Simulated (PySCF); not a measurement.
PySCF job for Al(F)2(Et) (C2H5AlF2), SMILES C[CH2][Al]([F])[F], PBE/def2-TZVP. The structure is a stationary point at B3LYP-D3(BJ)/def2-SVP. The structure was generated by enumeration; whether it is a known compound was not checked. The values are those of a single conformer.

```python
import numpy as np
from pyscf import gto, scf, dft, lo
from pyscf.data import radii
from pyscf.prop.polarizability import rks as pol

mol = gto.M(
    atom='''
    Al   -0.02209490   -0.56865198   -0.00000000
    F     1.62669293   -0.77668765    0.00000000
    F    -0.93166641   -1.95922898    0.00000000
    C    -0.83461062    1.19423135    0.00000000
    C     0.14220471    2.38060559    0.00000000
    H    -1.51033702    1.24127999    0.87421579
    H    -1.51033702    1.24127999   -0.87421579
    H     0.79896614    2.36912614   -0.88454310
    H     0.79896614    2.36912615    0.88454309
    H    -0.39082781    3.34589163   -0.00000000
    ''',
    basis='def2-TZVP',
    charge=0,
    spin=0,
    symmetry=True,
    max_memory=1600,
    verbose=4,
)
mf = dft.RKS(mol, xc='pbe').density_fit(auxbasis='def2-universal-jkfit')
mf.grids.level = 3
mf.conv_tol = 1e-10
mf.max_cycle = 100
mf.kernel()
mf.analyze()

# [left out here: the lines that compute and print the populations, bond orders and multipoles]
```

Output:

```
[...]
MO #124 (A' #82), energy= 2.60963939533946 occ= 0
MO #125 (A' #83), energy= 2.62516748477589 occ= 0
MO #126 (A' #84), energy= 2.70539584376963 occ= 0
MO #127 (A' #85), energy= 2.82671687833572 occ= 0
MO #128 (A' #86), energy= 2.87515937277874 occ= 0
MO #129 (A" #43), energy= 2.97612001785885 occ= 0
MO #130 (A' #87), energy= 2.98387325676335 occ= 0
MO #131 (A" #44), energy= 3.04149928839947 occ= 0
MO #132 (A' #88), energy= 3.07863609473168 occ= 0
MO #133 (A' #89), energy= 3.14277441277093 occ= 0
MO #134 (A" #45), energy= 3.14361990344339 occ= 0
MO #135 (A" #46), energy= 3.15590723864468 occ= 0
MO #136 (A" #47), energy= 3.18256972773419 occ= 0
MO #137 (A' #90), energy= 3.18937372973247 occ= 0
MO #138 (A' #91), energy= 3.2575730512376 occ= 0
MO #139 (A" #48), energy= 3.26968890814515 occ= 0
MO #140 (A' #92), energy= 3.27574051663545 occ= 0
MO #141 (A" #49), energy= 3.31420327188018 occ= 0
MO #142 (A" #50), energy= 3.39804055892066 occ= 0
MO #143 (A' #93), energy= 3.47139625903907 occ= 0
MO #144 (A' #94), energy= 3.49916762296725 occ= 0
MO #145 (A' #95), energy= 3.50312108602647 occ= 0
MO #146 (A' #96), energy= 3.60991464116377 occ= 0
MO #147 (A" #51), energy= 3.63111155275139 occ= 0
MO #148 (A' #97), energy= 3.67644485350729 occ= 0
MO #149 (A" #52), energy= 3.80103794674002 occ= 0
MO #150 (A' #98), energy= 3.82432640861163 occ= 0
MO #151 (A' #99), energy= 3.86673163022076 occ= 0
MO #152 (A' #100), energy= 3.92002880701634 occ= 0
MO #153 (A' #101), energy= 3.99965708508323 occ= 0
MO #154 (A' #102), energy= 4.08571795667801 occ= 0
MO #155 (A" #53), energy= 4.2079807498541 occ= 0
MO #156 (A' #103), energy= 4.26500056168968 occ= 0
MO #157 (A" #54), energy= 4.31222036314694 occ= 0
MO #158 (A' #104), energy= 4.39093095487302 occ= 0
MO #159 (A' #105), energy= 4.67529485601187 occ= 0
MO #160 (A' #106), energy= 6.72715063775148 occ= 0
MO #161 (A' #107), energy= 6.73404604587571 occ= 0
MO #162 (A" #55), energy= 6.73546767357369 occ= 0
MO #163 (A" #56), energy= 6.74083813915462 occ= 0
MO #164 (A' #108), energy= 6.74227811744971 occ= 0
MO #165 (A" #57), energy= 6.74931179700177 occ= 0
MO #166 (A' #109), energy= 6.75339420930955 occ= 0
MO #167 (A" #58), energy= 6.75393217103513 occ= 0
MO #168 (A" #59), energy= 6.75876467111613 occ= 0
MO #169 (A' #110), energy= 6.7601526621527 occ= 0
MO #170 (A' #111), energy= 6.76196703050793 occ= 0
MO #171 (A' #112), energy= 6.76372030398888 occ= 0
MO #172 (A" #60), energy= 6.7763683313172 occ= 0
MO #173 (A' #113), energy= 6.78634060314777 occ= 0
MO #174 (A' #114), energy= 7.76098438226557 occ= 0
MO #175 (A" #61), energy= 8.1403697470031 occ= 0
MO #176 (A' #115), energy= 8.18111667167977 occ= 0
MO #177 (A" #62), energy= 8.21064229361144 occ= 0
MO #178 (A' #116), energy= 8.22938029776152 occ= 0
MO #179 (A" #63), energy= 8.35587385638264 occ= 0
MO #180 (A" #64), energy= 8.38993913446817 occ= 0
MO #181 (A' #117), energy= 8.39177907052095 occ= 0
MO #182 (A' #118), energy= 8.47868010451205 occ= 0
MO #183 (A' #119), energy= 8.58012388342549 occ= 0
MO #184 (A' #120), energy= 8.61576882141937 occ= 0
MO #185 (A" #65), energy= 9.0255736825102 occ= 0
MO #186 (A' #121), energy= 9.52118607275441 occ= 0
MO #187 (A' #122), energy= 9.61699536011418 occ= 0
MO #188 (A' #123), energy= 21.9596560955251 occ= 0
MO #189 (A' #124), energy= 21.991641855144 occ= 0
MO #190 (A' #125), energy= 56.364880155827 occ= 0
MO #191 (A' #126), energy= 56.4445593539693 occ= 0
 ** Mulliken pop on meta-lowdin orthogonal AOs  **
 ** Mulliken pop  **
pop of  0 Al 1s           1.99996
pop of  0 Al 2s           1.99924
pop of  0 Al 3s           0.69228
pop of  0 Al 4s           0.00825
pop of  0 Al 5s           0.00021
pop of  0 Al 2px          1.99977
pop of  0 Al 2py          1.99977
pop of  0 Al 2pz          1.99967
pop of  0 Al 3px          0.32622
pop of  0 Al 3py          0.42382
pop of  0 Al 3pz          0.23199
pop of  0 Al 4px          0.01216
pop of  0 Al 4py          0.01156
pop of  0 Al 4pz          0.00233
pop of  0 Al 5px          0.00036
pop of  0 Al 5py          0.00034
pop of  0 Al 5pz          0.00023
pop of  0 Al 6px          0.00072
pop of  0 Al 6py          0.00061
pop of  0 Al 6pz          0.00009
pop of  0 Al 3dxy         0.00921
pop of  0 Al 3dyz         0.00618
pop of  0 Al 3dz^2        0.00144
pop of  0 Al 3dxz         0.01284
pop of  0 Al 3dx2-y2      0.00832
pop of  0 Al 4dxy         0.00325
pop of  0 Al 4dyz         0.00075
pop of  0 Al 4dz^2        0.00055
pop of  0 Al 4dxz         0.00054
pop of  0 Al 4dx2-y2      0.00336
pop of  0 Al 4f-3         0.00147
pop of  0 Al 4f-2         0.00029
pop of  0 Al 4f-1         0.00050
pop of  0 Al 4f+0         0.00082
pop of  0 Al 4f+1         0.00027
pop of  0 Al 4f+2         0.00033
pop of  0 Al 4f+3         0.00072
pop of  1 F 1s            1.99995
pop of  1 F 2s            1.83797
pop of  1 F 3s            0.00153
pop of  1 F 4s            0.00025
pop of  1 F 5s            0.00004
pop of  1 F 2px           1.85365
pop of  1 F 2py           1.91583
pop of  1 F 2pz           1.88985
pop of  1 F 3px           0.00094
pop of  1 F 3py           0.00177
pop of  1 F 3pz           0.00155
pop of  1 F 4px           0.00083
pop of  1 F 4py           0.00011
pop of  1 F 4pz           0.00008
pop of  1 F 3dxy          0.00139
pop of  1 F 3dyz          0.00004
pop of  1 F 3dz^2         0.00084
pop of  1 F 3dxz          0.00149
pop of  1 F 3dx2-y2       0.00268
pop of  1 F 4dxy          0.00023
pop of  1 F 4dyz          0.00001
pop of  1 F 4dz^2         0.00017
pop of  1 F 4dxz          0.00026
pop of  1 F 4dx2-y2       0.00054
pop of  1 F 4f-3          0.00004
pop of  1 F 4f-2          0.00000
pop of  1 F 4f-1          0.00000
pop of  1 F 4f+0          0.00001
pop of  1 F 4f+1          0.00003
pop of  1 F 4f+2          0.00002
pop of  1 F 4f+3          0.00006
pop of  2 F 1s            1.99995
pop of  2 F 2s            1.83733
pop of  2 F 3s            0.00145
pop of  2 F 4s            0.00025
pop of  2 F 5s            0.00004
pop of  2 F 2px           1.89441
pop of  2 F 2py           1.87367
pop of  2 F 2pz           1.89110
pop of  2 F 3px           0.00119
pop of  2 F 3py           0.00145
pop of  2 F 3pz           0.00150
pop of  2 F 4px           0.00035
pop of  2 F 4py           0.00058
pop of  2 F 4pz           0.00007
pop of  2 F 3dxy          0.00255
pop of  2 F 3dyz          0.00109
pop of  2 F 3dz^2         0.00085
pop of  2 F 3dxz          0.00043
pop of  2 F 3dx2-y2       0.00154
pop of  2 F 4dxy          0.00051
pop of  2 F 4dyz          0.00019
pop of  2 F 4dz^2         0.00017
pop of  2 F 4dxz          0.00007
pop of  2 F 4dx2-y2       0.00026
pop of  2 F 4f-3          0.00004
pop of  2 F 4f-2          0.00002
pop of  2 F 4f-1          0.00002
pop of  2 F 4f+0          0.00001
pop of  2 F 4f+1          0.00001
pop of  2 F 4f+2          0.00000
pop of  2 F 4f+3          0.00006
pop of  3 C 1s            1.99985
pop of  3 C 2s            1.06677
pop of  3 C 3s            0.00139
pop of  3 C 4s            0.00231
pop of  3 C 5s            0.00024
pop of  3 C 2px           1.12812
pop of  3 C 2py           1.17578
pop of  3 C 2pz           1.11814
pop of  3 C 3px           0.00183
pop of  3 C 3py           0.00174
pop of  3 C 3pz           0.00106
pop of  3 C 4px           0.00033
pop of  3 C 4py           0.00087
pop of  3 C 4pz           0.00017
pop of  3 C 3dxy          0.00081
pop of  3 C 3dyz          0.00030
pop of  3 C 3dz^2         0.00052
pop of  3 C 3dxz          0.00086
pop of  3 C 3dx2-y2       0.00083
pop of  3 C 4dxy          0.00024
pop of  3 C 4dyz          0.00026
pop of  3 C 4dz^2         0.00010
pop of  3 C 4dxz          0.00039
pop of  3 C 4dx2-y2       0.00036
pop of  3 C 4f-3          0.00009
pop of  3 C 4f-2          0.00002
pop of  3 C 4f-1          0.00002
pop of  3 C 4f+0          0.00002
pop of  3 C 4f+1          0.00101
pop of  3 C 4f+2          0.00006
pop of  3 C 4f+3          0.00047
pop of  4 C 1s            1.99985
pop of  4 C 2s            1.02980
pop of  4 C 3s            0.00200
pop of  4 C 4s            0.00072
pop of  4 C 5s            0.00002
pop of  4 C 2px           1.08939
pop of  4 C 2py           1.06054
pop of  4 C 2pz           1.13435
pop of  4 C 3px           0.00201
pop of  4 C 3py           0.00181
pop of  4 C 3pz           0.00164
pop of  4 C 4px           0.00036
pop of  4 C 4py           0.00050
pop of  4 C 4pz           0.00019
pop of  4 C 3dxy          0.00092
pop of  4 C 3dyz          0.00009
pop of  4 C 3dz^2         0.00074
pop of  4 C 3dxz          0.00105
pop of  4 C 3dx2-y2       0.00059
pop of  4 C 4dxy          0.00017
pop of  4 C 4dyz          0.00004
pop of  4 C 4dz^2         0.00013
pop of  4 C 4dxz          0.00027
pop of  4 C 4dx2-y2       0.00013
pop of  4 C 4f-3          0.00004
pop of  4 C 4f-2          0.00001
pop of  4 C 4f-1          0.00003
pop of  4 C 4f+0          0.00001
pop of  4 C 4f+1          0.00113
pop of  4 C 4f+2          0.00004
pop of  4 C 4f+3          0.00058
pop of  5 H 1s            0.85930
pop of  5 H 2s            0.00336
pop of  5 H 3s            0.00226
pop of  5 H 2px           0.00029
pop of  5 H 2py           0.00021
pop of  5 H 2pz           0.00034
pop of  6 H 1s            0.85930
pop of  6 H 2s            0.00336
pop of  6 H 3s            0.00226
pop of  6 H 2px           0.00029
pop of  6 H 2py           0.00021
pop of  6 H 2pz           0.00034
pop of  7 H 1s            0.87729
pop of  7 H 2s            0.00340
pop of  7 H 3s            0.00233
pop of  7 H 2px           0.00027
pop of  7 H 2py           0.00006
pop of  7 H 2pz           0.00037
pop of  8 H 1s            0.87729
pop of  8 H 2s            0.00340
pop of  8 H 3s            0.00233
pop of  8 H 2px           0.00027
pop of  8 H 2py           0.00006
pop of  8 H 2pz           0.00037
pop of  9 H 1s            0.87653
pop of  9 H 2s            0.00359
pop of  9 H 3s            0.00236
pop of  9 H 2px           0.00021
pop of  9 H 2py           0.00046
pop of  9 H 2pz           0.00005
 [note: PySCF takes these on meta-Lowdin orbitals]
 ** Mulliken atomic charges  **
charge of    0Al =      1.23960
charge of    1F =     -0.51214
charge of    2F =     -0.51117
charge of    3C =     -0.50495
charge of    4C =     -0.32917
charge of    5H =      0.13425
charge of    6H =      0.13425
charge of    7H =      0.11626
charge of    8H =      0.11626
charge of    9H =      0.11680
Dipole moment(X, Y, Z, Debye): -0.96043,  2.20846, -0.00000
Mulliken charges [ 0.713  -0.3103 -0.3127 -0.3802 -0.3472  0.1338  0.1338  0.1237  0.1237
  0.1224] spin [0. 0. 0. 0. 0. 0. 0. 0. 0. 0.]
lowdin charges [ 0.0522 -0.0023 -0.0037 -0.415  -0.326   0.1614  0.1614  0.1266  0.1266
  0.1188] spin [0. 0. 0. 0. 0. 0. 0. 0. 0. 0.]
meta_lowdin charges [ 1.2396 -0.5121 -0.5112 -0.505  -0.3292  0.1342  0.1342  0.1163  0.1163
  0.1168] spin [0. 0. 0. 0. 0. 0. 0. 0. 0. 0.]
IAO charges [ 1.3921 -0.5483 -0.5471 -0.6442 -0.4129  0.1626  0.1626  0.1447  0.1447
  0.1457] spin [0. 0. 0. 0. 0. 0. 0. 0. 0. 0.]
bond order Al1-F2: Mayer 1.138, Wiberg (Lowdin) 1.724
bond order Al1-F3: Mayer 1.144, Wiberg (Lowdin) 1.727
bond order Al1-C4: Mayer 1.022, Wiberg (Lowdin) 1.106
bond order Al1-C5: Mayer 0.032, Wiberg (Lowdin) 0.193
bond order C4-C5: Mayer 1.002, Wiberg (Lowdin) 1.319
bond order Al1-H6: Mayer 0.029, Wiberg (Lowdin) 0.119
bond order C4-H6: Mayer 0.926, Wiberg (Lowdin) 0.823
bond order Al1-H7: Mayer 0.029, Wiberg (Lowdin) 0.119
bond order C4-H7: Mayer 0.926, Wiberg (Lowdin) 0.823
bond order C5-H8: Mayer 0.967, Wiberg (Lowdin) 0.903
bond order C5-H9: Mayer 0.967, Wiberg (Lowdin) 0.903
bond order C5-H10: Mayer 0.958, Wiberg (Lowdin) 0.906
dipole / D [-0.9604  2.2085 -0.    ] traceless quadrupole (Buckingham) / D A [[-4.3164 -1.7487 -0.    ]
 [-1.7487 -3.96   -0.    ]
 [-0.     -0.      8.2764]]
ESP charges [ 1.0718 -0.4324 -0.453  -0.3633 -0.0298  0.0674  0.0674  0.0144  0.0144
  0.0432]
Isotropic polarizability 47.9714342908
Polarizability anisotropy 13.4625344307
```

The run converged.
